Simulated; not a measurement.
A set of 12 reactions (ligand exchange), with CCSD(T)/CBS values in kJ/mol:

```
                                                                      reaction      ΔE
      `[AlH2][N]([SiH3])[SiH3]` + `BNCC` → `BN([SiH3])CC` + `[AlH2][NH][SiH3]`    18.9
`[CH3][Al]([Cl])[BH]S` + `[OH][AlH][Cl]` → `SB[O][AlH][Cl]` + `[CH3][AlH][Cl]`  -135.7
   `CO[Si](N)(O)[SiH3]` + `C[O][Zn][OH]` → `C[O][Zn][O][SiH3]` + `CO[SiH](N)O`  -114.5
                          `F[SiH](F)[SeH]` + `OPO` → `OP(O)[SeH]` + `F[SiH2]F`    34.3
                                  `[SnH3][SnH3]` + HI → `[SnH3][I]` + `[SnH4]`   -43.3
                 `F/C=C/[S][AlH2]` + `[SiH3]S` → `[AlH2][S][SiH3]` + `F/C=C\S`   -22.6
                           `[SiH3]B1CO1` + `O[Si]S` → `[SiH3]O[Si]S` + `B1CO1`  -106.4
           `[SiH3][O][GeH3]` + `[SH][GeH3]` → `[SiH3][S][GeH3]` + `[OH][GeH3]`    37.9
   `[SiH3][SiH2][BH][GeH3]` + `N[SiH3]` → `[SiH3][NH][GeH3]` + `B[SiH2][SiH3]`    -4.0
                              `N=C=C(F)[SeH]` + H₂Se → `[SeH][SeH]` + `N=C=CF`   -37.1
               `BC[O][Al]([F])[SH]` + `C=C=N` → `BN=C=C` + `C[O][Al]([F])[SH]`  -123.4
                   `[SiH3]N([SiH3])[Si]Cl` + NH₃ → `N[Si]Cl` + `[SiH3]N[SiH3]`     3.2
```

Isolated molecules relaxed with PBE0-D4/def2-TZVP; ΔE leaves out vibrations. CCSD(T)/CBS is the MP2 limit (def2-TZVPP, def2-QZVPP) plus CCSD(T) − MP2 in def2-TZVPP, frozen cores. This one scheme is used for every species. Double bonds are as drawn, so ΔE can hold a change between cis and trans. DFT in def2-TZVPP. B3LYP here is the variant with VWN-RPA as its local correlation; programs differ in this. def2 core potentials past Kr. For Ge, I, Se, Sn outer-core shells are correlated without core-valence functions, which leaves a few kJ/mol of doubt a bond. Scalar relativity is left out up to krypton. One conformer a species, not always the lowest.

(1) Give the mean, mean absolute and largest difference (level minus CCSD(T)/CBS, kJ/mol) for: PBE-D4, PBE0-D4, B3LYP-D4, ωB97X-V, ωB97M-V, B2PLYP, PBE, HF/def2-TZVPP, SCS-MP2/def2-TZVPP, CCSD/def2-TZVPP, SCS-MP2/def2-QZVPP, HF/CBS(def2), MP2/CBS(def2), CCSD/CBS(def2). (Best estimate.)

The largest T1 diagnostic in the set is 0.017, for `C[O][Zn][OH]` (customary mark 0.02).

CCSD(T)/CBS is a level of theory with its own doubt, and the functionals carry their triple-zeta basis error, so these figures describe this set and don't rank the functionals.

Answers

(1) The calculation gave: 
| level | mean | mean absolute | largest |
| --- | --- | --- | --- |
| PBE-D4 | 5.4 | 10.7 | 34.2 |
| PBE0-D4 | 2.9 | 6.0 | 19.9 |
| B3LYP-D4 | -2.4 | 4.0 | -10.1 |
| ωB97X-V | -0.2 | 3.4 | -7.2 |
| ωB97M-V | -0.5 | 2.3 | -7.0 |
| B2PLYP | -3.8 | 4.8 | -10.3 |
| PBE | 4.0 | 10.6 | 29.5 |
| HF/def2-TZVPP | -13.6 | 18.7 | -40.0 |
| SCS-MP2/def2-TZVPP | -3.5 | 5.8 | -14.8 |
| CCSD/def2-TZVPP | -0.9 | 3.8 | 7.7 |
| SCS-MP2/def2-QZVPP | -4.2 | 5.5 | -14.3 |
| HF/CBS(def2) | -14.3 | 19.8 | -42.5 |
| MP2/CBS(def2) | -2.1 | 3.9 | -7.7 |
| CCSD/CBS(def2) | -1.6 | 3.0 | -5.6 |

Wall-clock times of runs on species here (2 to 15 atoms): PBE-D4/def2-TZVPP single point (48 runs), 0.4 to 7 s each on 2 to 4 threads, plus one NVIDIA H100 GPU for 2 of the runs; B3LYP-D4/def2-TZVPP single point (48 runs), 0.4 to 12 s each on 2 to 4 threads, plus one NVIDIA H100 GPU for 2 of the runs; wB97X-V/def2-TZVPP single point (48 runs), 0.9 to 18 s each on 2 to 4 threads, plus one NVIDIA H100 GPU for 2 of the runs; MP2/def2-QZVPP single point (32 runs), 4.3 to 62 s each on 2 to 4 threads, plus one NVIDIA H100 GPU for one of the runs; PBE0-D4/def2-TZVP relaxation (48 runs), 2 s to 3 min each on 2 to 4 threads, plus one NVIDIA H100 GPU for 3 of the runs; PBE0-D4/def2-TZVP vibrational analysis (42 runs), 3.6 s to 7.2 min each on 2 to 4 threads, plus one NVIDIA H100 GPU for one of the runs. They ran on various AMD EPYC, Arm Neoverse and Intel Xeon processors (where recorded). Some hosts and some GPUs were shared, and the program was a development build.
